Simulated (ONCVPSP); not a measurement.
## Pseudopotential generation for selenium (Se): ONCV, PBEsol, scalar-relativistic.

Input for ONCVPSP 4.0.1:

```
# ATOM AND REFERENCE CONFIGURATION
# atsym  z   nc   nv     iexc    psfile
  Se 34.00    6    2  -116133      upf
#
#   n    l    f
    1    0    2.00
    2    0    2.00
    2    1    6.00
    3    0    2.00
    3    1    6.00
    3    2   10.00
    4    0    2.00
    4    1    4.00
#
# PSEUDOPOTENTIAL AND OPTIMIZATION
# lmax
    2
#
#   l,   rc,      ep,       ncon, nbas, qcut
    0    1.60    0.00    4    8    4.70
    1    1.90    0.00    4    7    5.10
    2    1.55    0.29    4    7    6.40
#
# LOCAL POTENTIAL
# lloc, lpopt,  rc(5),   dvloc0
    4    3    1.20    0.00
#
# VANDERBILT-KLEINMAN-BYLANDER PROJECTORs
# l, nproj, debl
    0    2    3.50
    1    3    2.40
    2    2    3.30
#
# MODEL CORE CHARGE
# icmod, fcfact, rcfact
    3    6.00    1.65
#
# LOG DERIVATIVE ANALYSIS
# epsh1, epsh2, depsh
   -2.00    5.00    0.02
#
# OUTPUT GRID
# rlmax, drl
    6.00    0.01
#
# TEST CONFIGURATIONS
# ncnf
    4
# nvcnf
#   n    l    f
    2
    4    0    2.00
    4    1    3.00
#
    2
    4    0    2.00
    4    1    2.00
#
    2
    4    0    2.00
    4    1    1.00
#
    2
    4    0    0.00
    4    1    6.00
#
```

Command:

```bash
oncvpsp.x < Se.dat > Se.out
```

Resulting log (shortened: citation, most of the input echo, consistency checks and plot data are left out):

```
ONCVPSP  (Optimized Norm-Conservinng Vanderbilt PSeudopotential)
scalar-relativistic version 4.0.1

#   n    l    f        energy (Ha)
    1    0    2.00    -4.5919527E+02
    2    0    2.00    -5.9017896E+01
    2    1    6.00    -5.1924328E+01
    3    0    2.00    -7.8309237E+00
    3    1    6.00    -5.6136511E+00
    3    2   10.00    -1.9521133E+00
    4    0    2.00    -6.3547018E-01
    4    1    4.00    -2.3925070E-01

Reference configufation results
  iterations    24
  all-electron total energy (Ha)   -2.42830219D+03

Begin loop to  construct optimized pseudo wave functions
and semi-local pseudopoentials for all angular momenta

   Wellstate for l =  0  n =  6
     eigenvalue =   2.8645
     asymptotic potential =   3.3645
     half-point radius =  3.1570

Calculating optimized projector #   1

 for l=   0

    Fraction of norm inside rc  0.429842
    Optimizing pswf for qcut=   4.70 a_B^-1,  ecut=  11.06 Ha
    Residual kinetic energy error=  9.39D-04 Ha

    Energy error per electron        Cutoff
         Ha          eV             Ha
         0.01000     0.27211        7.85
         0.00100     0.02721       11.24
         0.00010     0.00272       49.25
         0.00001     0.00027       67.16

Calculating optimized projector #   2

 for l=   0

    Fraction of norm inside rc  0.094467
    Optimizing pswf for qcut=   4.70 a_B^-1,  ecut=  11.06 Ha
    Residual kinetic energy error=  3.67D-03 Ha

    Energy error per electron        Cutoff
         Ha          eV             Ha
         0.01000     0.27211        9.96
         0.00100     0.02721       14.39
         0.00010     0.00272       38.55
         0.00001     0.00027       66.95

   Wellstate for l =  1  n =  6
     eigenvalue =   2.1607
     asymptotic potential =   2.6607
     half-point radius =  3.9009

   Wellstate for l =  1  n =  7
     eigenvalue =   4.5607
     asymptotic potential =   5.0607
     half-point radius =  3.6202

Calculating optimized projector #   1

 for l=   1

    Fraction of norm inside rc  0.389138
    Optimizing pswf for qcut=   5.10 a_B^-1,  ecut=  12.99 Ha
    Residual kinetic energy error=  1.02D-04 Ha

    Energy error per electron        Cutoff
         Ha          eV             Ha
         0.01000     0.27211        2.97
         0.00100     0.02721        9.38
         0.00010     0.00272       13.35
         0.00001     0.00027       35.83

Calculating optimized projector #   2

 for l=   1

    Fraction of norm inside rc  0.116024
    Optimizing pswf for qcut=   5.10 a_B^-1,  ecut=  12.99 Ha
    Residual kinetic energy error=  6.65D-04 Ha

    Energy error per electron        Cutoff
         Ha          eV             Ha
         0.01000     0.27211        7.29
         0.00100     0.02721       12.22
         0.00010     0.00272       23.08
         0.00001     0.00027       42.66

Calculating optimized projector #   3

 for l=   1

    Fraction of norm inside rc  0.110309
    Optimizing pswf for qcut=   5.10 a_B^-1,  ecut=  12.99 Ha
    Residual kinetic energy error=  3.11D-03 Ha

    Energy error per electron        Cutoff
         Ha          eV             Ha
         0.01000     0.27211       11.34
         0.00100     0.02721       15.73
         0.00010     0.00272       63.13
         0.00001     0.00027       75.08

   Wellstate for l =  2  n =  4
     eigenvalue =   0.2900
     asymptotic potential =   0.7900
     half-point radius =  4.8675

   Wellstate for l =  2  n =  6
     eigenvalue =   3.5900
     asymptotic potential =   4.0900
     half-point radius =  3.3753

Calculating optimized projector #   1

 for l=   2

    Fraction of norm inside rc  0.057238
    Optimizing pswf for qcut=   6.41 a_B^-1,  ecut=  20.53 Ha
    Residual kinetic energy error=  2.44D-03 Ha

    Energy error per electron        Cutoff
         Ha          eV             Ha
         0.01000     0.27211       14.23
         0.00100     0.02721       36.46
         0.00010     0.00272       69.52
         0.00001     0.00027       94.78

Calculating optimized projector #   2

 for l=   2

    Fraction of norm inside rc  0.132645
    Optimizing pswf for qcut=   6.41 a_B^-1,  ecut=  20.53 Ha
    Residual kinetic energy error=  2.18D-01 Ha

    Energy error per electron        Cutoff
         Ha          eV             Ha
         0.01000     0.27211       81.81
         0.00100     0.02721       98.59
         0.00010     0.00272      128.87

Construct Vanderbilt / Kleinmman-Bylander projectors

B matrix Hermiticity error, ll=   0
   1   2   -2.8366E-04

  Orthonormal projector coefficients  9.1522E+00  1.1456E+00

B matrix Hermiticity error, ll=   1
   1   2   -1.3921E-04
   1   3    2.1454E-04
   2   3    1.3204E-04

  Orthonormal projector coefficients  7.6049E+00  2.4625E+00  4.8254E-01

B matrix Hermiticity error, ll=   2
   1   2   -1.2396E-04

  Orthonormal projector coefficients -1.6202E+01  2.4648E+00

Model core correction analysis
  based on d2Exc/dn_idn_j

d2excae - all-electron derivatives

   -3.033294D-02   -2.399818D-02
   -2.399859D-02   -2.389504D-02

d2excps - pseudofunction derivatives with no core correction

   -3.773311D-02   -2.766750D-02
   -2.766956D-02   -2.556506D-02

rms 2nd derivative error    4.595961E-03

rmatch, rhocmatch    1.2395    1.6132

Teter function model core charge with specified parameters

d2excps - pseudofunction derivatives with core correction

   -2.278893D-02   -1.896994D-02
   -1.896955D-02   -2.033341D-02

rms 2nd derivative error    5.481142E-03

Pseudoatom total energy   -9.549294

Diagnostic tests using Vanderbilt-Kleinman-Bylander pseudopotentials
  1 or more projectors used as specified by nproj input data

   l    rcore       rmatch      e in        delta e   norm test  slope test

   0   1.6031557   1.6518310  -0.6354702  -0.0000049   1.0000450   1.0000719
   0   1.6031557   1.6518310   2.8645298   0.0000107   1.0004064   1.0004064

   1   1.9068527   1.9647489  -0.2392507  -0.0000008   1.0000377   1.0000611
   1   1.9068527   1.9647489   2.1607493   0.0000093   1.0002238   1.0002238
   1   1.9068527   1.9647489   4.5607493   0.0001170   1.0002817   1.0002817

   2   1.5559148   1.6031557   0.2900000   0.0000242   1.0017676   1.0017676
run_diag: lschvkbbe ERROR   2   3   2  60  3.58999999E+00  3.18099999E+00
   2   1.5559148   1.6031557   3.5900000  -0.4090000   1.0105776   1.6293123

 Testing for bound ghosts
   n   l    E NL Schr. Eq   E Basis Diag.   E Cutoff

   1   0       -0.635475       -0.632406    101.53

   2   1       -0.239251       -0.233508     82.84

 Testing for highly-localized positive-energy ghosts
       l    <radius>/rc     E Basis Diag.   E Cutoff

       0        0.389980        5.281644    101.53  WARNING - GHOST(+)

Test configuration 0

   n   l     f        eae           eps        diff
   1   0  2.0000 -459.19527451
   2   0  2.0000  -59.01789627
   2   1  6.0000  -51.92432822
   3   0  2.0000   -7.83092369
   3   1  6.0000   -5.61365113
   3   2 10.0000   -1.95211331
   4   0  2.0000   -0.63547018   -0.63547513   -4.94D-06
   4   1  4.0000   -0.23925070   -0.23925147   -7.63D-07

    Total energies and differences
      AE_ref= -2.42830219D+03  AE_tst= -2.42830219D+03  dif=  0.00D+00
      PS_ref= -9.54929404D+00  PS_tst= -9.54929404D+00  dif=  1.78D-15
      PSP excitation error= -1.78D-15

Test configuration 1

   n   l     f        eae           eps        diff
   1   0  2.0000 -459.58638649
   2   0  2.0000  -59.40586824
   2   1  6.0000  -52.31271640
   3   0  2.0000   -8.21718438
   3   1  6.0000   -5.99983704
   3   2 10.0000   -2.33761893
   4   0  2.0000   -0.98769296   -0.98925244   -1.56D-03
   4   1  3.0000   -0.56660317   -0.56787361   -1.27D-03

    Total energies and differences
      AE_ref= -2.42830219D+03  AE_tst= -2.42790346D+03  dif=  3.99D-01
      PS_ref= -9.54929404D+00  PS_tst= -9.15005235D+00  dif=  3.99D-01
      PSP excitation error= -5.18D-04

Test configuration 2

   n   l     f        eae           eps        diff
   1   0  2.0000 -460.04667676
   2   0  2.0000  -59.85982785
   2   1  6.0000  -52.76748483
   3   0  2.0000   -8.66754969
   3   1  6.0000   -6.45001095
   3   2 10.0000   -2.78640926
   4   0  2.0000   -1.38431836   -1.39070951   -6.39D-03
   4   1  2.0000   -0.93678169   -0.94261265   -5.83D-03

    Total energies and differences
      AE_ref= -2.42830219D+03  AE_tst= -2.42715497D+03  dif=  1.15D+00
      PS_ref= -9.54929404D+00  PS_tst= -8.39826325D+00  dif=  1.15D+00
      PSP excitation error= -3.81D-03

Test configuration 3

   n   l     f        eae           eps        diff
   1   0  2.0000 -460.56606640
   2   0  2.0000  -60.36920882
   2   1  6.0000  -53.27812439
   3   0  2.0000   -9.17108021
   3   1  6.0000   -6.95320328
   3   2 10.0000   -3.28741798
   4   0  2.0000   -1.81430489   -1.83086525   -1.66D-02
   4   1  1.0000   -1.33956753   -1.35571485   -1.61D-02

    Total energies and differences
      AE_ref= -2.42830219D+03  AE_tst= -2.42601934D+03  dif=  2.28D+00
      PS_ref= -9.54929404D+00  PS_tst= -7.25206117D+00  dif=  2.30D+00
      PSP excitation error= -1.44D-02

Test configuration 4

   n   l     f        eae           eps        diff
   1   0  2.0000 -459.31384808
   2   0  2.0000  -59.13344117
   2   1  6.0000  -52.03939866
   3   0  2.0000   -7.94838697
   3   1  6.0000   -5.73047718
   3   2 10.0000   -2.06629483
   4   1  6.0000   -0.28305634   -0.28352435   -4.68D-04

    Total energies and differences
      AE_ref= -2.42830219D+03  AE_tst= -2.42749444D+03  dif=  8.08D-01
      PS_ref= -9.54929404D+00  PS_tst= -8.74013960D+00  dif=  8.09D-01
      PSP excitation error= -1.40D-03
```

The run took about 3.8 s on one core of a shared server CPU.
